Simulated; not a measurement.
Results of a calculation; reference values are marked as such.
The xenon ion Xe3+, 51 electrons, occupied as [Kr] 4d10 5s2 5p3. Level of theory: scalar-relativistic Kohn-Sham, exchange-only LDA, spin-unpolarised, spherical densities, point nucleus (a radial shooting solver on a logarithmic mesh with Libxc functionals).

Unscreened Slater integrals over Kohn-Sham orbitals (cm^-1). Empty in this configuration: 6s.

F0(5p,5p): 97905
F2(5p,5p): 53154
F0(5p,5s): 104380
G1(5p,5s): 69950
F0(5p,4d): 121680
F2(5p,4d): 35325
G1(5p,4d): 10939
G3(5p,4d): 10352
F0(5p,4p): 123590
F2(5p,4p): 31038
G0(5p,4p): 6192.3
G2(5p,4p): 7976.0
F0(5p,6s): 62379
G1(5p,6s): 6501.9
F0(5s,5s): 112850
F0(5s,4d): 137330
G2(5s,4d): 16921
F0(5s,4p): 139940
G1(5s,4p): 10423
F0(5s,6s): 63831
G0(5s,6s): 3848.8
F0(4d,4d): 226460
F2(4d,4d): 114750
F4(4d,4d): 76282
F0(4d,4p): 240610
F2(4d,4p): 122530
G1(4d,4p): 156030
G3(4d,4p): 96848
F0(4d,6s): 68630
G2(4d,6s): 2912.0
F0(4p,4p): 257870
F2(4p,4p): 135220
F0(4p,6s): 69210
G1(4p,6s): 2090.4
F0(6s,6s): 51748

Derived for the open shells (J is the average intra-shell exchange parameter used in DFT+U). 5p: J = F2/5 = 10630 cm^-1.

The calculation behind this needed 0.12 s (wall time) on one thread (processor not recorded).
